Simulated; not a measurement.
`[OH][Cd][O][SiH3]` + `CC(=N)O` → `C/C(O)=N\[SiH3]` + `[OH][Cd][OH]`  (ligand exchange at the Si–O bond)

Gas-phase electronic energies from the program, PBE0-D4/def2-TZVP geometries. CBS: MP2 limit from def2 TZ/QZ plus the TZ coupled-cluster correction, frozen cores. def2 core potentials past Kr. For Cd outer-core shells are correlated without core-valence functions, which leaves a few kJ/mol of doubt a bond. One conformer a species, not always the lowest.

`[OH][Cd][O][SiH3]`:

```xyz
8

O    -3.077   -1.451    0.633
Cd   -1.229   -0.960    0.237
O     0.625   -0.628   -0.276
Si    1.536    0.703   -0.467
H    -3.385   -1.080    1.463
H     1.005    1.599   -1.537
H     1.605    1.518    0.784
H     2.920    0.300   -0.837
```

`CC(=N)O`:

Z-matrix (Å, degrees):
```
C
C 1 1.493
H 1 1.092 2 109.8
H 1 1.092 2 109.8 3 117.7
H 1 1.088 2 111.1 3 -121.1
N 2 1.263 1 129.2 3 121.0
O 2 1.346 1 111.4 3 -59.0
H 6 1.014 2 111.4 1 0.0
H 7 0.967 2 106.0 1 180.0
```

`C/C(O)=N\[SiH3]`:

Z-matrix (Å, degrees):
```
C
C 1 1.495
H 1 1.092 2 109.6
H 1 1.092 2 109.5 3 117.2
H 1 1.087 2 111.3 3 -121.4
O 2 1.347 1 110.4 3 -58.4
N 2 1.259 1 129.5 3 121.6
H 6 0.968 2 105.9 1 -180.0
Si 7 1.715 2 132.4 1 0.0
H 9 1.495 7 114.7 2 0.1
H 9 1.485 7 108.6 2 -120.9
H 9 1.485 7 108.5 2 121.0
```

`[OH][Cd][OH]`:

Cartesian coordinates in Å:
```
O -1.936 0.330 0.191
Cd 0.010 0.167 0.061
O 1.966 0.171 -0.010
H -2.385 -0.027 -0.578
H 2.346 -0.640 0.336
```

```tsv
species	CCSD(T)/CBS(def2) energy (Eh)
`[OH][Cd][O][SiH3]`	-609.59049
`CC(=N)O`	-208.98810
`C/C(O)=N\[SiH3]`	-499.28482
`[OH][Cd][OH]`	-319.27020
```

(1) Work out ΔE.

Largest T1 diagnostic among the species: 0.017.

## Answers

(1) ΔE = (-499.28482) + (-319.27020) − (-609.59049) − (-208.98810) = 0.02357 Eh = +14.8 kcal/mol.

In def2-TZVPP, CCSD(T) changes the Hartree–Fock value by −3.7 kcal/mol (the triples alone add −0.7 kcal/mol) and MP2 changes it by −4.5 kcal/mol. From PBE to PBE0 (25 % exact exchange), in def2-TZVPP and without D4, ΔE moves by +1.8 kcal/mol.

Wall-clock times of runs on species here (5 to 12 atoms): PBE0-D4/def2-TZVPP single point (4 runs), 0.5 to 3.1 s each; PBE0-D4/def2-TZVP relaxation (4 runs), 12 s to 2.1 min each; PBE0-D4/def2-TZVP vibrational analysis (3 runs), 11 to 94 s each; CCSD(T)/def2-TZVPP single point (4 runs), 11 s to 3.5 min each. They ran on 2 to 4 threads of AMD EPYC 9R45 or Arm Neoverse V1. The hosts were shared, and the program was a development build.
